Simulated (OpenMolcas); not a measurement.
# Predicting a hybrid from its neighbours: C2H7AlO

The species is C2H7AlO (11 atoms), meant as a singlet with charge 0. As SMILES, `[CH3][Al]([CH3])[OH]`. The shape is that of a PBE0-D4/def2-TZVP optimisation.

The vertical energy of the triplet above the singlet y, in eV, basis cc-pVDZ; a is the functional's share of exact exchange. Programs: OpenMolcas 26.06.

```
functional     program     a  y (eV)
       PBE  OpenMolcas     0    5.42
      BLYP  OpenMolcas     0    5.48
     B3LYP  OpenMolcas   0.2    5.84
      PBE0  OpenMolcas  0.25       ?
     BHLYP  OpenMolcas   0.5    6.27
```

Task: Fit y = c + s·a to the known rows and predict PBE0.

Result: 
1. Means of the 4 rows: a = 0.1750, y = 5.752.
2. Σ(Δa)² = 0.1675, Σ(Δa·Δy) = 0.27625, so the slope is 0.27625/0.1675 = 1.6493.
3. Intercept: 5.752 − (1.6493) × 0.1750 = 5.463. The largest residual of the fit is 0.046.
4. PBE0: 5.463 + (1.6493) × 0.25 = 5.88 eV.

The run gave 5.84 eV, so the prediction is off by +0.04 eV, within the largest residual. The rows mix families of semi-local functionals, which the line can't see.

Cost: 10 timed runs behind this (inputs of 11 atoms) took 59 s to 3.4 min of wall time each (median 89 s), on one thread of AMD EPYC 7R43 (Zen 3) or Intel Xeon Platinum 8259CL (Skylake/Cascade Lake). Launch command of the longest: `pymolcas run.input > run.log`. The hosts were shared with other jobs.
